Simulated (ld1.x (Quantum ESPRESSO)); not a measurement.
Cutoff test, technetium, TM

- Element: technetium (Tc)
- Generator: ld1.x (Quantum ESPRESSO) 7.5
- Type: norm-conserving Troullier–Martins (Kleinman–Bylander form)
- Functional: PBE
- Relativity: scalar-relativistic
- Frozen core: [Kr]
- Valence charge: 7
- Reference configuration: 4d5 5s2 5p0
- Partial waves: 5s (bound): rc 2.35 bohr; 4d (bound): rc 1.30 bohr; 5p (bound, empty): rc 2.60 bohr
- Local potential: the p channel
- Core correction: none

The pseudo-atom Hamiltonian at the reference potential is diagonalised in spherical Bessel functions j_l(qr) that vanish at 20 bohr, with q² up to the cutoff. All-electron valence levels (Ry): 5s -0.3706, 4d -0.4896, 5p -0.1028.

**Question.** How do the lowest levels (Ry) of each channel move with the cutoff, and are there ghosts?

**Answer.**

| cutoff (Ry) | s #1 | s #2 | s #3 | d #1 | p #1 | f #1 | f #2 | Σ f·Δε (mRy) |
| --- | --- | --- | --- | --- | --- | --- | --- | --- |
| 8 | -1.2259 | -0.3669 | 0.0043 | 0.0455 | -0.1005 | 0.1081 | 0.2275 | 2683.1 |
| 12 | -1.2686 | -0.3692 | 0.0041 | 0.0235 | -0.1019 | 0.1081 | 0.2275 | 2568.7 |
| 21 | -1.3109 | -0.3704 | 0.0040 | -0.3006 | -0.1027 | 0.1081 | 0.2275 | 945.7 |
| 30 | -1.3136 | -0.3706 | 0.0039 | -0.4318 | -0.1028 | 0.1081 | 0.2275 | 289.5 |
| 40 | -1.3169 | -0.3706 | 0.0039 | -0.4793 | -0.1028 | 0.1081 | 0.2275 | 52.0 |
| 50 | -1.3182 | -0.3706 | 0.0039 | -0.4876 | -0.1028 | 0.1081 | 0.2275 | 10.1 |
| 70 | -1.3188 | -0.3706 | 0.0039 | -0.4895 | -0.1028 | 0.1081 | 0.2275 | 0.6 |
| 90 | -1.3189 | -0.3706 | 0.0039 | -0.4896 | -0.1028 | 0.1081 | 0.2275 | 0.2 |
| 400 | -1.3190 | -0.3706 | 0.0039 | -0.4896 | -0.1028 | 0.1081 | 0.2275 | 0.0 |

Result: ghost state, extra bound levels that the all-electron valence spectrum of the same l lacks: s at -17.9 eV (a true bound ghost makes a file unfit for plane-wave use); 10 mRy is reached at 55 Ry and 1 mRy at 70 Ry.

1 of 7 tests not solved or not reliable.

Cost: the calculation behind this took 2.2 s of wall time on one thread (processor not recorded).
